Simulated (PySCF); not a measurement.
Ranking problems on computed properties.

Species are written as SMILES; each is one conformer at its optimised geometry, gas phase, non-relativistic unless stated. Electronic properties by PySCF.

The conformers computed, where there is a choice (atom-mapped SMILES and torsion angles):
- `[CH3:1][CH2:2][NH:3][SiH2:4][SiH2:5][NH2:6]`: C1–C2–N3–Si4 145°, C2–N3–Si4–Si5 -52°, N3–Si4–Si5–N6 -152°, H–N6–Si5–Si4 47°, H–N6–Si5–Si4 -175°
- `[CH3:1][PH:2][c:3]1[cH:4][cH:5][cH:6][cH:7][n:8]1`: C1–P2–C3–C4 -152°
- `[CH3:1][CH2:2][c:3]1[cH:4][p:5][cH:6][cH:7][n:8]1`: C1–C2–C3–C4 -85°
- `[CH2:1]=[C:2]([SiH3:3])[C:4](=[CH2:5])[C:6]([Cl:7])([Cl:8])[Cl:9]`: C1–C2–C4–C5 62°, C2–C4–C6–Cl7 39°
- `[CH3:1]/[C:2]([CH2:3][C:4]#[N:5])=[C:6](\[F:7])[CH2:8][F:9]`: C1–C2–C3–C4 108°, C2–C6–C8–F9 -55°
- `[CH3:1][c:2]1[cH:3][c:4]([CH2:5][F:6])[nH:7][c:8]1[F:9]`: C3–C4–C5–F6 -118°

The conformers of `C/C(F)=P/C1=CCCC1` aren't listed.

(1) Rank by lowest singlet excitation, lowest first (TDDFT B3LYP/def2-SVPD at GFN2-xTB geometries).
A. `Cc1ccpc(C)n1`
B. `c1ccnc(PC)c1`
C. `Cc1nccpc1C`
D. `N([SiH2][SiH2]N)CC`

(2) Rank by dipole moment, lowest first (PBE0/pcSseg-1 at GFN2-xTB geometries).
A. `C/C(CC#N)=C(\F)CF`
B. `C=C([SiH3])C(=C)C(Cl)(Cl)Cl`
C. `CCc1cpccn1`
D. `CC1(C)CCS1(=O)=O`
E. `CC1=C(F)NC(CF)=C1`

(3) Rank by HOMO energy, highest first (PBE0/pcSseg-1 at GFN2-xTB geometries).
A. `C/C(CC#N)=C(\F)CF`
B. `CC1(C)CCS1(=O)=O`
C. `C(F)c1[nH]c(c(c1)C)F`
D. `C=C(C(=C)C(Cl)(Cl)Cl)[SiH3]`
E. `CCC1=NC=CP=C1`

(4) By how much do the two ends of that ranking differ?

(5) Rank by HOMO–LUMO gap, highest first (PBE0/pcSseg-1 at GFN2-xTB geometries).
A. `C/C(CC#N)=C(\F)CF`
B. `c1(CC)nccpc1`
C. `CC1(S(=O)(=O)CC1)C`
D. `C(C(=C)C([SiH3])=C)(Cl)(Cl)Cl`
E. `c1c([nH]c(F)c1C)CF`
F. `C/C(F)=P/C1=CCCC1`

(6) By how much do the two ends of that ranking differ?

(7) Rank by electronic spatial extent ⟨r²⟩ about the centre of nuclear charge, highest first (B3LYP/def2-SVPD at GFN2-xTB geometries).
A. `n1c(cccc1)PC`
B. `Cc1pccnc1C`
C. `Cc1ccpc(C)n1`
D. `CCN[SiH2][SiH2]N`

(8) Give the two extremes of that set in Å².

(9) Rank by lowest triplet excitation (Tamm–Dancoff), lowest first (TDA B3LYP/def2-SVPD at GFN2-xTB geometries).
A. `Cc1ccpc(C)n1`
B. `Cc1nccpc1C`
C. `CPC1=CC=CC=N1`
D. `CCN[SiH2][SiH2]N`

## Answers

(1) A (3.66 eV), C (3.88 eV), B (4.52 eV), D (4.78 eV).

(2) C (0.53 D), E (1.46 D), B (2.01 D), A (2.80 D), D (4.94 D).

(3) C (-6.17 eV), E (-7.34 eV), A (-7.63 eV), D (-7.76 eV), B (-8.00 eV).

(4) By 1.83 eV, between `Cc1cc(CF)[nH]c1F` and `CC1(C)CCS1(=O)=O`.

(5) C (9.04 eV), A (7.03 eV), E (6.71 eV), D (6.52 eV), B (5.36 eV), F (4.91 eV).

(6) By 4.13 eV, between `CC1(C)CCS1(=O)=O` and `C/C(F)=P/C1=CCCC1`.

(7) D (1370 bohr²), A (1201 bohr²), C (1138 bohr²), B (1072 bohr²).

(8) `Cc1nccpc1C`: 300 Å²; `CCN[SiH2][SiH2]N`: 384 Å².

(9) A (3.02 eV), B (3.32 eV), C (3.91 eV), D (4.57 eV).

Wall time of the runs: PBE0/pcSseg-1 NMR shielding (6 runs, 16 to 19 atoms), 33 s to 1.8 min each; TDDFT B3LYP/def2-SVPD (4 runs, 16 to 18 atoms), 92 s to 1.8 min each. They ran on one thread of Intel Xeon 6975P-C or Intel Xeon at 2.5 GHz (where recorded). This isn't a like-for-like benchmark. Some hosts were shared, so the times are rough.
